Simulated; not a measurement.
Bonds to the group Y in nanodot Si35H35(Y), monohydride site nearest the centre. All species are isolated molecules in the gas phase. Each species was relaxed from one start; no search for lower structures was made at this level. Strings in code marks are SMILES.

Computed with PBE-D3(BJ)/def2-SVP.

```tsv
species	HOMO–LUMO gap (eV)	HOMO (eV)	dipole moment (D)
Y = ethyl	3.64	-6.02	___
Y = vinyl	3.61	-6.00	0.95
Y = allyl	___	-5.91	–
Y = trifluoromethyl	3.64	-6.14	1.54
```

**Question.** What belongs in the gaps?

**Answer.** 
- Y = ethyl, dipole moment (D): 1.18
- Y = allyl, HOMO–LUMO gap (eV): 3.52
